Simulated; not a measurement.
Species: Xe III. Configuration: [Kr] 4d10 5s2 5p4. Method: scalar-relativistic Kohn-Sham, exchange-only PBE, spin-polarised, spherical densities, point nucleus; open shells are filled with parallel spins first (spin-orbit coupling, left out, can overturn this in heavy ions); computed with a radial shooting solver on a logarithmic mesh with Libxc functionals.

Unscreened Slater integrals over Kohn-Sham orbitals (cm^-1). They are taken over the spin-up orbitals. Empty in this configuration: 6s.

integral    value
F0(5p,5p)   94154
F2(5p,5p)   50966
F0(5p,5s)  101030
G1(5p,5s)   67367
F0(5p,4d)  117600
F2(5p,4d)   33021
G1(5p,4d)   10089
G3(5p,4d)  9483.9
F0(5p,6s)   56774
G1(5p,6s)  5614.1
F0(5s,5s)  110200
F0(5s,4d)  134530
G2(5s,4d)   16187
F0(5s,6s)   58035
G0(5s,6s)  3143.4
F0(4d,4d)  225860
F2(4d,4d)  114480
F4(4d,4d)   76098
F0(4d,6s)   61796
G2(4d,6s)  2240.1
F0(6s,6s)   46786

Derived for the open shells (J is the average intra-shell exchange parameter used in DFT+U). 5p: J = F2/5 = 10190 cm^-1.

Time and hardware: the calculation behind this took 0.23 s of wall time on one thread (processor not recorded).
